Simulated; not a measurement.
Relaxation of [Pd(edt)2]2- (C₄H₄PdS₄²⁻) with RKS PBE-D4/def2-SVPD.

```sh
$ dft run in.yaml --threads 4 --pin off --events-out ev --progress --plain --max-ram 8704MiB
```

```yaml
crystal:
  periodic: [false, false, false]
  atoms:
    - {symbol: Pd, position_ang: [-0.000360, 0.000410, -0.000540]}
    - {symbol: S, position_ang: [2.328360, 0.025140, 0.006520]}
    - {symbol: C, position_ang: [2.681350, 1.744920, -0.001670]}
    - {symbol: C, position_ang: [1.739490, 2.684870, -0.011900]}
    - {symbol: S, position_ang: [0.020350, 2.327660, -0.015270]}
    - {symbol: H, position_ang: [3.737980, 1.956740, 0.001100]}
    - {symbol: H, position_ang: [1.947840, 3.742190, -0.016930]}
    - {symbol: S, position_ang: [-2.327800, -0.024930, -0.003880]}
    - {symbol: C, position_ang: [-2.680530, -1.744280, 0.005460]}
    - {symbol: C, position_ang: [-1.739280, -2.684690, 0.010680]}
    - {symbol: S, position_ang: [-0.019740, -2.329410, 0.008540]}
    - {symbol: H, position_ang: [-3.737080, -1.957230, 0.003970]}
    - {symbol: H, position_ang: [-1.950600, -3.741400, 0.013930]}
basis:
  gaussian: {orbitals: def2-SVPD}
total_charge: -2
hamiltonian: {xc: pbe, dispersion: d4}
scf: {lower_state_search: "off"}
output: {orbitals: {seedname: orbitals}}
relax: {f_tol: 0.02, max_steps: 100}
```

It took 11 s on 4 threads of AMD EPYC 9R45 on a shared host, peak host memory 0.55 GiB.

Positions (Å) and forces (eV/Å) at steps 1, 2, 3, 4, 5 of 5:

```xyz
13
step=1 energy=-50999.5485 eV
Pd    0.000    0.000   -0.001    0.016   -0.019   -0.003
S     2.328    0.025    0.007    0.201   -0.368    0.005
C     2.681    1.745   -0.002    0.435   -1.199    0.004
C     1.739    2.685   -0.012   -1.210    0.428   -0.001
S     0.020    2.328   -0.015   -0.369    0.212   -0.003
H     3.738    1.957    0.001    0.905    0.433    0.001
H     1.948    3.742   -0.017    0.434    0.904   -0.004
S    -2.328   -0.025   -0.004   -0.212    0.377    0.000
C    -2.681   -1.744    0.005   -0.446    1.196   -0.010
C    -1.739   -2.685    0.011    1.213   -0.436    0.000
S    -0.020   -2.329    0.009    0.362   -0.194    0.005
H    -3.737   -1.957    0.004   -0.902   -0.427    0.003
H    -1.951   -3.741    0.014   -0.428   -0.907    0.006
13
step=2 energy=-50999.6913 eV
Pd    0.000    0.000    0.001    0.002   -0.008    0.003
S     2.358    0.039    0.008    0.011   -0.166   -0.004
C     2.717    1.766   -0.004    0.105   -0.381    0.013
C     1.760    2.721   -0.010   -0.389    0.102   -0.012
S     0.034    2.357   -0.014   -0.163    0.015    0.002
H     3.789    2.002   -0.003    0.229    0.215   -0.002
H     1.992    3.793   -0.017    0.217    0.229    0.001
S    -2.357   -0.039   -0.003   -0.014    0.171   -0.005
C    -2.717   -1.765    0.002   -0.107    0.375    0.005
C    -1.760   -2.721    0.008    0.386   -0.101    0.008
S    -0.034   -2.359    0.012    0.165   -0.009   -0.002
H    -3.789   -2.001    0.003   -0.229   -0.211   -0.003
H    -1.995   -3.793    0.015   -0.211   -0.230   -0.003
13
step=3 energy=-50999.7120 eV
Pd    0.000    0.000   -0.001    0.002    0.001   -0.003
S     2.365    0.016    0.004   -0.047    0.068    0.009
C     2.709    1.750    0.000    0.031   -0.016   -0.029
C     1.744    2.712   -0.014   -0.020    0.031    0.029
S     0.011    2.364   -0.014    0.070   -0.046   -0.006
H     3.784    2.016    0.001   -0.068    0.067    0.003
H     2.008    3.788   -0.017    0.068   -0.069   -0.004
S    -2.365   -0.015   -0.006    0.049   -0.069    0.008
C    -2.708   -1.750    0.008   -0.033    0.011   -0.019
C    -1.744   -2.712    0.014    0.016   -0.030   -0.017
S    -0.010   -2.365    0.010   -0.071    0.048    0.008
H    -3.784   -2.016    0.002    0.068   -0.065    0.011
H    -2.008   -3.788    0.012   -0.066    0.068    0.011
13
step=4 energy=-50999.7149 eV
Pd    0.000    0.000    0.002   -0.002   -0.001    0.000
S     2.366    0.027    0.008    0.004    0.032   -0.014
C     2.718    1.760   -0.008    0.001   -0.005    0.049
C     1.754    2.722   -0.006   -0.006    0.001   -0.047
S     0.022    2.366   -0.012    0.032    0.004    0.011
H     3.791    2.037   -0.004   -0.062   -0.003   -0.009
H     2.029    3.796   -0.016   -0.002   -0.062    0.009
S    -2.366   -0.027   -0.004   -0.003   -0.030   -0.012
C    -2.718   -1.760   -0.004   -0.006    0.005    0.030
C    -1.754   -2.722    0.005    0.007   -0.007    0.026
S    -0.022   -2.366    0.014   -0.031   -0.004   -0.010
H    -3.791   -2.037    0.005    0.065    0.004   -0.016
H    -2.029   -3.796    0.021    0.004    0.066   -0.019
13
step=5 energy=-50999.7163 eV
Pd    0.000    0.000    0.000    0.000    0.000    0.000
S     2.365    0.024    0.006   -0.007   -0.005    0.000
C     2.713    1.755   -0.003    0.007    0.000    0.000
C     1.749    2.716   -0.011    0.000    0.006   -0.001
S     0.019    2.365   -0.012   -0.005   -0.007    0.000
H     3.782    2.037   -0.003    0.000   -0.001    0.000
H     2.029    3.787   -0.016   -0.001    0.000    0.000
S    -2.365   -0.024   -0.005    0.007    0.004    0.000
C    -2.713   -1.755    0.003   -0.007    0.000    0.001
C    -1.749   -2.716    0.010    0.000   -0.006    0.001
S    -0.019   -2.365    0.013    0.005    0.007    0.000
H    -3.782   -2.037    0.002    0.000    0.001    0.000
H    -2.029   -3.787    0.016    0.001    0.000    0.000
```

In the def2 sets Pd takes a core potential; there is no spin–orbit coupling. A multiply charged anion in the gas phase is held together partly by the finite basis. The highest occupied level of the charge -2 singlet lies above zero (up to 3.80 eV). The electron is either unbound and held by the finite basis, or the level is raised by self-interaction error.
